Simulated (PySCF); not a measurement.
An EPR job on `[H]/[C]=C\O[C@@H]1CCCS1` [radical].

Method: UKS B3LYP, pcH-1 on C H O S, non-relativistic, mean-field spin-orbit, GIAO (PySCF 2.14.0). Geometry: GFN2-xTB. The command runs a driver script over a list of jobs; the input below is this job's line of settings and its coordinates in Å.

Command:
```bash
OMP_NUM_THREADS=1 python probes_run.py task.json out
```

Input:
```
{"job": {"kind": "epr", "basis": "pcH-1"}, "charge": 0, "multiplicity": 2}
C      2.993328     0.606035     0.623230
C      2.560887    -0.194247    -0.294044
O      1.289584    -0.725737    -0.452931
C      0.379057    -0.468535     0.564615
C     -0.959625    -1.087348     0.191163
C     -1.585626    -0.130497    -0.818071
C     -1.535373     1.249387    -0.183530
S      0.035534     1.331903     0.755574
H      2.735200     1.138798     1.502814
H      3.179645    -0.547910    -1.110936
H      0.775012    -0.810998     1.530005
H     -0.801232    -2.079135    -0.231082
H     -1.582961    -1.168703     1.082854
H     -2.611181    -0.410501    -1.059483
H     -0.990893    -0.144549    -1.733040
H     -1.544385     2.058766    -0.909859
H     -2.343970     1.395302     0.532811
```

Output:
```
UKS, coarse grid
  cycle   1  E = -707.30462397  |g| = 4.34e-01
  cycle   2  E = -707.23255991  |g| = 6.32e-01
  cycle   3  E = -707.37322891  |g| = 1.26e-01
  cycle   4  E = -707.37884382  |g| = 5.62e-02
  cycle   5  E = -707.38036714  |g| = 1.52e-02
  cycle   6  E = -707.38049931  |g| = 5.66e-03
  cycle   7  E = -707.38052898  |g| = 2.03e-03
  cycle   8  E = -707.38053682  |g| = 1.27e-03
  cycle   9  E = -707.38053954  |g| = 5.79e-04
UKS, final grid
  cycle   1  E = -707.38056551  |g| = 6.83e-04
  cycle   2  E = -707.38056536  |g| = 1.02e-03
  cycle   3  E = -707.38056590  |g| = 1.51e-04
  cycle   4  E = -707.38056593  |g| = 1.26e-04
  cycle   5  E = -707.38056596  |g| = 7.57e-05
  cycle   6  E = -707.38056596  |g| = 9.81e-06
E = -707.38056596 Eh   <S^2> = 0.7580 (exact 0.7500)
g shifts (ppm)      1          2          3
  rmc          -156       -156       -156
  gc             45         -5        -27
  oz_so       -1032        254        784
  total       -1143         93        602
hyperfine (MHz)  atom isotope    a_iso     a_fc   dipolar eigenvalues
    0   13C     292.71     292.88    -81.57    -61.36    142.93
    1   13C      25.76      25.76    -16.11      2.51     13.60
    2   17O     -25.70     -25.66    -25.59      9.61     15.97
    3   13C       2.43       2.43     -1.25      0.19      1.06
    4   13C       0.92       0.92     -0.24     -0.12      0.36
    5   13C       0.42       0.42     -0.23     -0.20      0.44
    6   13C       3.67       3.67     -0.99     -0.89      1.89
    7   33S      11.24      11.26     -1.60     -1.42      3.01
    8    1H       6.60       6.61    -33.58     -6.45     40.03
    9    1H      85.97      85.98     -6.58     -3.82     10.40
   10    1H      -0.05      -0.05     -3.55     -2.21      5.75
   11    1H       0.55       0.55     -0.87     -0.75      1.62
   12    1H       1.88       1.88     -0.64     -0.58      1.23
   13    1H       1.33       1.33     -0.44     -0.35      0.78
   14    1H      -0.02      -0.02     -0.82     -0.64      1.46
   15    1H      -0.19      -0.20     -0.91     -0.50      1.42
   16    1H       2.33       2.32     -0.83     -0.24      1.08
```

rmc, gc and oz_so are the mass-correction, gauge-correction and orbital-Zeeman/spin–orbit parts of the g shift along its three principal axes; a_iso is the isotropic hyperfine coupling and a_fc its Fermi-contact part. The program numbers atoms from 0.

**Question.** Get g_iso from the total shifts.

**Answer.** Their mean is -150 ppm; added to g_e = 2.002319 it gives 2.00217.

**Question.** How far is ⟨S²⟩ from the pure-spin value?

**Answer.** S = 0.5 gives S(S+1) = 0.75; the run has 0.7580, 0.0080 more.

Summary of the converged run: ⟨S²⟩ 0.758; g_iso 2.0022.

The structure is a single GFN2-xTB conformer in the gas phase; no vibrational or solvent corrections.

**Question.** How long does this job take on one thread, Arm Neoverse V2 (aarch64) (shared host)? And the peak memory of the process?

**Answer.** About 1.8 min (density and orbital grids were written too), with 0.97 GiB resident at the peak, the Python interpreter and its libraries included.
Labels such as C1 count atoms from 1, the log's own numbers from 0.
